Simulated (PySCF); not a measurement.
## Static response to an electric field

Species: C₂H₄O₂Si.
SMILES with atom numbers: `[CH:1]#[C:2][SiH:3]([OH:4])[OH:5]` (hydrogens: H6 on C1; H7 on Si3; H8 on O4; H9 on O5)

Geometry (PBE0-D3(BJ)/def2-SVP, Å), atoms numbered from 1 in this order:
```
atom  x, y, z in Å
C1     2.2749   -0.1472   -0.1284
C2     1.0614   -0.1529   -0.2283
Si3   -0.7770   -0.1452   -0.3404
O4    -1.3344    1.4094   -0.3254
O5    -1.3367   -1.0458    0.9336
H6     3.3480   -0.1444   -0.0495
H7    -1.2620   -0.7186   -1.6097
H8    -1.0449    1.9765    0.3953
H9    -0.6908   -1.2639    1.6113
```

Level: wB97X-D/def2-SVPD (PySCF), static field, nuclei fixed, core orbitals frozen in the response. The polarisability tensor in these axes (au):

```
x   69.42 -0.52  1.09
y   -0.52 46.79 -0.71
z    1.09 -0.71 46.13
```

**Question.** Give the principal values, the mean and the anisotropy Δα = √{½[(α1 − α2)² + (α2 − α3)² + (α1 − α3)²]}.

**Answer.** Principal values 45.66, 47.19 and 69.49 au; mean 54.11 au = 8.02 Å³ = 8.92 × 10⁻⁴⁰ C²·m²/J; Δα = 23.10 au (43 % of the mean).

**Question.** What is the dipole moment, and where does it point?

**Answer.** (2.50, 0.24, 1.52) D, 2.94 D in size, pointing from the negative to the positive side. Measured along this direction, the outermost atoms are H7 at the negative end and H6 at the positive end.

**Question.** What depolarisation ratio follows for Rayleigh scattering of linearly polarised light, taking the static tensor?

**Answer.** ρ = 3Δα²/(45ᾱ² + 4Δα²) = 1600.7/(131767 + 2134.2) = 0.012.

**Question.** Find the Langevin capture rate constant for NH4+ (18.034 u) meeting this molecule (87.998 u), k = 2.342 × 10⁻⁹ cm³/s × √(α in Å³ / reduced mass in u).

**Answer.** The reduced mass is 14.97 u, so k = 1.71 × 10⁻⁹ cm³/s. The formula leaves out the permanent dipole, which adds to the capture rate.

**Question.** In a dilute gas of rigid molecules at 500 K, how does the orientational term μ²/3kT compare with the electronic polarisability?

**Answer.** In Gaussian units μ²/3kT = 41.60 Å³ against 8.02 Å³, a ratio of 5.19; the Debye molar polarisation (4π/3)N_A(α + μ²/3kT) is 125.2 cm³/mol, leaving out the vibrational part.

**Question.** What would n − 1 = 2πNα be for an ideal gas of these molecules at 500 K and 1 atm, electronic part alone?

**Answer.** N = p/kT = 1.4678 × 10¹⁹ cm⁻³, so n − 1 = 2π × N × 8.02 × 10⁻²⁴ cm³ = 740 × 10⁻⁶ at long wavelengths.

**Question.** Directions of the eigenvectors, and the extent of the frame along each?

**Answer.** Largest value along (1.00, -0.02, 0.05), where the nuclei span 4.73 Å; middle along (0.05, 0.85, -0.52), 3.38 Å; least along (-0.03, 0.52, 0.85), 3.11 Å. The response follows the extents in order.

The structure is a single PBE0-D3(BJ)/def2-SVP conformer in the gas phase; no vibrational or solvent corrections.

Cost: the TDDFT wB97X-D/def2-SVPD run behind this (9 atoms in its input) needed 78 s (wall time) on one thread (processor not recorded).
